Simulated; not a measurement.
Species: Sg+. Configuration: [Rn] 5f14 6d2.75 7s2 6f0.25 (fractional occupations, a model configuration). Calculated with a radial shooting solver on a logarithmic mesh with Libxc functionals: scalar-relativistic Kohn-Sham, PBE, spin-polarised, spherical densities, finite nucleus; open shells are filled with parallel spins first (spin-orbit coupling, left out, can overturn this in heavy ions); Fermi nuclear charge, rms radius 5.97 fm (estimated from 0.836 A^(1/3) + 0.57 fm).

Local quantities along the radius. ELF = 1/(1 + alpha^2) is the electron localisation function; alpha = (tau - tau_W)/tau_unif compares the Pauli kinetic energy density with that of the uniform gas (summed over spins); 4 pi r^2 rho is in e/bohr; r v_xc is r times the local exchange-correlation potential of spin up (hartree bohr). tau is taken from the large components.

r (bohr)	ELF	alpha	4 pi r^2 rho	r v_xc
0.0005641	1.000	0.01317	25.44	-0.1607
0.0006727	1.000	0.01451	31.26	-0.1712
0.0008085	1.000	0.01623	38.54	-0.1839
0.0009641	1.000	0.01827	46.77	-0.1979
0.00115	1.000	0.02083	56.33	-0.2142
0.001371	0.999	0.02411	67.27	-0.2327
0.001635	0.999	0.02837	79.54	-0.2537
0.001965	0.999	0.03436	93.58	-0.2780
0.002343	0.998	0.04223	107.8	-0.3033
0.002794	0.997	0.05331	122.2	-0.3303
0.003332	0.995	0.06937	135.9	-0.3584
0.003973	0.991	0.09342	147.8	-0.3868
0.004775	0.983	0.1328	157.1	-0.4157
0.005694	0.964	0.1939	161.8	-0.4413
0.00679	0.920	0.2942	161.6	-0.4637
0.008097	0.826	0.4592	156.8	-0.4823
0.009733	0.652	0.7305	148.6	-0.4977
0.01161	0.465	1.072	141.1	-0.5097
0.01384	0.351	1.359	138.3	-0.5232
0.0165	0.345	1.377	144.2	-0.5543
0.01968	0.443	1.121	160.5	-0.6203
0.02365	0.605	0.8089	185.4	-0.7124
0.0282	0.720	0.6240	207.8	-0.7957
0.03363	0.751	0.5760	218.0	-0.8572
0.0401	0.684	0.6800	210.2	-0.8880
0.04782	0.513	0.9748	189.7	-0.8903
0.05748	0.360	1.335	173.4	-0.8904
0.06854	0.391	1.249	178.7	-0.9598
0.08174	0.565	0.8768	201.1	-1.104
0.09746	0.690	0.6701	215.5	-1.218
0.1162	0.653	0.7284	199.6	-1.248
0.1397	0.438	1.133	161.9	-1.196
0.1666	0.332	1.418	142.7	-1.183
0.1986	0.501	0.9971	154.0	-1.353
0.2369	0.686	0.6768	164.6	-1.508
0.2824	0.681	0.6837	141.3	-1.513
0.3395	0.456	1.092	94.63	-1.363
0.4048	0.289	1.567	66.35	-1.232
0.4827	0.462	1.079	62.75	-1.364
0.5756	0.636	0.7560	62.97	-1.490
0.6864	0.607	0.8047	53.58	-1.490
0.8251	0.505	0.9909	38.91	-1.409
0.9839	0.466	1.070	27.39	-1.339
1.173	0.492	1.017	18.99	-1.290
1.399	0.491	1.019	12.41	-1.224
1.668	0.418	1.179	7.549	-1.134
2.005	0.342	1.387	4.415	-1.041
2.391	0.354	1.350	2.741	-0.9723
2.851	0.423	1.167	1.670	-0.8896
3.4	0.430	1.152	0.8893	-0.7497
4.087	0.257	1.702	0.3642	-0.5962
4.873	0.034	5.327	0.1220	-0.5130
5.811	0.001	26.26	0.03860	-0.4712
6.929	0.001	34.71	0.02138	-0.1951
8.262	0.002	21.12	0.02512	-0.4265
9.932	0.004	16.28	0.02918	-0.6321
11.84	0.004	16.60	0.02370	-0.3943
14.12	0.002	20.75	0.01422	-0.3598
16.84	0.001	32.21	0.006165	-0.3560
20.08	0.000	67.00	0.001723	-0.2919
24.14	0.000	214.5	0.0002503	-0.1731

On this mesh the ELF has minima near r = 0.017, 0.057, 0.17, 0.40, 2.0 bohr, which separate the shells, and maxima near 0.034 (0.75), 0.097 (0.69), 0.24 (0.69), 0.58 (0.64), 1.2 (0.49), 3.4 (0.43).

Time and hardware: the calculation behind this needed 0.59 s (wall time) on one thread (processor not recorded).
